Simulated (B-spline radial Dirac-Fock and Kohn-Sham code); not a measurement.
**Electron momentum distribution of Pa⁵⁰⁺: Compton profiles**

System: Pa⁵⁰⁺, configuration [Kr] 4d5.

Model: the impulse approximation on configuration-average Dirac-Fock orbitals. Program: a radial atomic solver. pz is in atomic units of momentum; subshell profiles are per electron, for a selection of subshells; open shells are spread over both j values by their weights.

```
  pz   J total   J 2p3/2   J 3p1/2   J 4d3/2   J 4d5/2
   0     1.608    0.0154    0.0340    0.0507    0.0516
0.59     1.603    0.0154    0.0340    0.0507    0.0516
0.83     1.598    0.0154    0.0340    0.0506    0.0516
 1.2     1.587    0.0154    0.0340    0.0506    0.0516
 1.7     1.565    0.0154    0.0340    0.0506    0.0516
 2.4     1.522    0.0154    0.0339    0.0506    0.0516
 3.4     1.435    0.0154    0.0337    0.0501    0.0510
 4.9     1.261    0.0154    0.0330    0.0472    0.0479
 6.9     1.001    0.0153    0.0307    0.0374    0.0372
 9.9    0.6996    0.0150    0.0244    0.0172    0.0163
  14    0.4701    0.0142    0.0139   0.00415   0.00400
  20    0.2717    0.0121   0.00410   0.00289   0.00301
  29    0.1263   0.00789   0.00131   0.00147   0.00139
  41   0.05395   0.00364   0.00116  0.000321  0.000274
  58   0.02102   0.00108  0.000558  3.91e-05  2.94e-05
  82  0.007977  0.000210  0.000156  3.37e-06  2.14e-06
```

J(0) = 1.608. The 4p3/2 subshell gives the largest part, 17 %.

Mean momentum ⟨p⟩ by subshell (a.u.): 1s1/2 109, 2s1/2 38.8, 2p1/2 50.4, 2p3/2 40.8, 3s1/2 19.6, 3p1/2 23.2, 3p3/2 20.5, 3d3/2 24.4, 3d5/2 23.6, 4s1/2 11.7, 4p1/2 13.1, 4p3/2 12.1, 4d3/2 13.7, 4d5/2 13.4.

Values without a named source are computed, but for edge energies of neutral atoms, which are taken from tables.
